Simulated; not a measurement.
The numbers below are computed, except where a source is named.
The strontium ion Sr2+, configuration [Kr]. Code: a radial shooting solver on a logarithmic mesh with Libxc functionals. Model: scalar-relativistic Kohn-Sham, RPBE, spin-polarised, spherical densities, finite nucleus; Fermi nuclear charge, rms radius 4.224 fm.

Local quantities along the radius. ELF = 1/(1 + alpha^2) is the electron localisation function; alpha = (tau - tau_W)/tau_unif compares the Pauli kinetic energy density with that of the uniform gas (summed over spins). tau is taken from the large components.

r (bohr)    ELF    alpha
0.003586  0.999  0.02293
0.004783  0.999  0.02562
0.006379  0.999  0.03007
0.008508  0.999  0.03755
0.01135   0.997  0.05076
0.01514   0.994  0.07600
0.02003   0.984   0.1272
0.02671   0.941   0.2498
0.03562   0.764   0.5557
0.04751   0.422    1.171
0.06337   0.306    1.506
0.08452   0.514   0.9718
0.1127    0.752   0.5746
0.1492    0.747   0.5825
0.1989    0.414    1.189
0.2653    0.289    1.570
0.3539    0.638   0.7528
0.472     0.780   0.5312
0.6296    0.600   0.8160
0.833     0.212    1.929
1.111     0.464    1.075
1.482     0.843   0.4313
1.976     0.797   0.5049
2.636     0.441    1.125
3.516     0.057    4.053
4.652     0.001    26.13

On this mesh the ELF has minima near r = 0.063, 0.23, 0.83 bohr, which separate the shells, and maxima near 0.0015 (1.00), 0.13 (0.78), 0.47 (0.78), 1.7 (0.85).

Time and hardware: the calculation behind this took 0.24 s of wall time on one thread (processor not recorded).
